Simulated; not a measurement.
Ho IX, 59 electrons, occupied as [Kr] 4d9 4f7 5s2 5p5 (not the ground configuration).

Method: scalar-relativistic Kohn-Sham, PBE, spin-polarised, spherical densities, finite nucleus; open shells are filled with parallel spins first (spin-orbit coupling, left out, can overturn this in heavy ions); Fermi nuclear charge, rms radius 5.2022 fm; computed with a radial shooting solver on a logarithmic mesh with Libxc functionals.

Energy parts (eV):
total: -342636.10
kinetic: 370568.80
electron-nucleus: -830562.68
Hartree: 124558.86
exchange-correlation: -7201.08

Orbitals (lengths in bohr, moments of r in powers of bohr; <r^-3> diverges for s and p1/2):
orbital,occ.,eigenvalue (eV),<r^-3>
1s up,1,-55647.41,-
1s down,1,-55647.28,-
2s up,1,-9444.173,-
2s down,1,-9443.383,-
2p up,3,-8385.875,13540
2p down,3,-8385.204,13540
3s up,1,-2238.014,-
3s down,1,-2233.769,-
3p up,3,-1914.567,2897
3p down,3,-1910.285,2906
3d up,5,-1503.768,386.1
3d down,5,-1500.210,387.4
4s up,1,-570.3393,-
4s down,1,-560.6946,-
4p up,3,-462.4175,675.7
4p down,3,-452.9752,671.8
4d up,5,-316.4577,77.70
4d down,4,-307.2271,77.00
4f up,7,-154.3080,13.37
4f down,0,-145.4714,13.12
5s up,1,-175.9754,-
5s down,1,-171.2969,-
5p up,3,-144.1497,137.2
5p down,2,-140.2693,130.8

The highest occupied level is 5p down at -140.27 eV. The configuration is held as typed, so some empty levels lie below it. The electron density at the nucleus is 8.477e+05 e/bohr^3 (large components only). The spin density at the nucleus is -1.40 e/bohr^3 (1s -1.23, 2s -4.73, 3s -27.24, 4s 10.21, 5s 21.59). The density falls to 0.001 e/bohr^3 at r = 2.60 bohr. Spin moment in Bohr magnetons: 9. Summed over all electrons, <r^2> = 22.19 bohr^2, which gives a Langevin (diamagnetic) susceptibility term of -17.6 x 10^-6 cm^3/mol.

The run behind this took 0.17 s of wall time on one thread (processor not recorded).
